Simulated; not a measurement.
Reactions of `[OH][SnH2][F]`.

Isolated molecules relaxed with PBE0-D4/def2-TZVP; ΔE leaves out vibrations. CBS: MP2 limit from def2 TZ/QZ plus the TZ coupled-cluster correction, frozen cores. This one scheme is used for every species. Functionals use def2-TZVPP. Open shells (•) are unrestricted, without spin–orbit coupling. Elements past krypton have def2 core potentials. For Br, Sn outer-core shells are correlated without core-valence functions, which leaves a few kJ/mol of doubt a bond. Scalar relativity is left out up to krypton. One conformer a species, not always the lowest.

```json
{"reaction": "`[OH][SnH2][F]` + NH₃ → `[NH2][SnH2][OH]` + H–F", "r2SCAN-D4 (eV)": "0.81"}
{"reaction": "`[OH][SnH2][F]` + H₂ → `[OH][SnH3]` + H–F", "r2SCAN-D4 (eV)": "0.59"}
{"reaction": "`[OH][SnH2][F]` + `[OH]`• → `[OH][SnH][F]`• + H₂O", "r2SCAN-D4 (eV)": "-2.12"}
{"reaction": "`[OH][SnH2][F]` + `F[C](F)F`• → `[OH][SnH][F]`• + `FC(F)F`", "r2SCAN-D4 (eV)": "-1.52"}
{"reaction": "`[OH][SnH2][F]` + HBr → `[OH][SnH2][Br]` + H–F", "r2SCAN-D4 (eV)": "-0.43"}
{"reaction": "`[OH][SnH2][F]` + H–F → `[F][SnH2][F]` + H₂O", "r2SCAN-D4 (eV)": "-0.38"}
{"reaction": "`[OH][SnH2][F]` + CH₃OH → `C[O][SnH2][OH]` + H–F", "r2SCAN-D4 (eV)": "0.52"}
```

**Question.** Give the CCSD(T)/CBS values in the same order. (An estimate is asked.)

**Answer.** Computed: 0.69, 0.51, -2.06, -1.54, -0.52, -0.32, 0.41 eV.

Largest T1 diagnostic: 0.018, for `[OH][SnH][F]`•.

Wall times of runs on species here (2 to 10 atoms): PBE0-D4/def2-TZVPP single point (16 runs), 0.05 to 3.1 s each; PBE0-D4/def2-TZVP vibrational analysis (15 runs), 0.15 s to 1.7 min each. They ran on 2 to 4 threads of various AMD EPYC and Arm Neoverse processors (where recorded). Some hosts were shared, so the times are rough. The program was a development build.
